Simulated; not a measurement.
Species: CHBO2 (charge 0, multiplicity 1), formula CHBO2.

**Question.** How many basis functions does the program with frozen-core CCSD(T)/cc-pVTZ // B3LYP-D3(BJ)/def2-TZVP use, how many core orbitals are frozen, and how many electrons are correlated?

**Answer.** 134 basis functions and 4 frozen orbitals, which leaves 20 correlated electrons. Core time is of the order of seconds.
